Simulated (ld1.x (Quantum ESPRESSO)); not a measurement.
Building the RRKJ potential for hafnium (PBE, scalar-relativistic).

* Element: Hf (Z = 72)
* Generator: ld1.x (Quantum ESPRESSO) 7.5
* Type: norm-conserving RRKJ (Kleinman–Bylander form)
* Functional: PBE
* Relativity: scalar-relativistic
* Frozen core: [Kr] 4d10 4f14
* Valence charge: 12
* Reference configuration: 5s2 5p6 5d2 6s2 6p0
* Partial waves: 5p (bound): rc 1.45 bohr; 5d (bound): rc 2.15 bohr; 5s (bound): rc 1.65 bohr
* Local potential: the s channel
* Core correction: none
* rho0: 0.005

Occupied shells without a wave of their own: 6s. They enter only through the test configuration that unscreens the potential.

All-electron outer shells of the reference configuration (PBE, scalar-relativistic, ld1.x):

| shell | level (eV) | outermost node (bohr) | outermost maximum (bohr) |
| --- | --- | --- | --- |
| 4d | -206.67 | 0.23 | 0.47 |
| 5s | -67.02 | 0.55 | 1.01 |
| 5p | -35.57 | 0.60 | 1.16 |
| 4f | -16.83 | – | 0.45 |
| 6s | -5.11 | 1.37 | 2.89 |
| 5d | -2.69 | 0.67 | 1.69 |
| 6p | -1.40 | 1.66 | 4.05 |

Results:

| Quantity | Value |
| --- | --- |
| Cutoffs needed | 70 Ry and 110 Ry (the cutoffs (Ry, on a coarse ladder) from which the occupation-weighted sum of valence levels, in a spherical-Bessel basis at the reference potential, stays within 10 and 1 mRy of its value at 400 Ry) |
| Ghost test | no extra level below or beside the all-electron valence levels (p, d, s, f tested) (spherical-Bessel basis up to 400 Ry, 20 bohr box) |
| Largest excitation error | -3191 meV (all-electron minus pseudo) for 5s2 5p6 5d1 6s0 6p0, out of 7 test configurations |

The potential misses its own reference levels by up to 0.7 eV.

Generation and tests took about 1.7 s on one core of a shared server CPU.
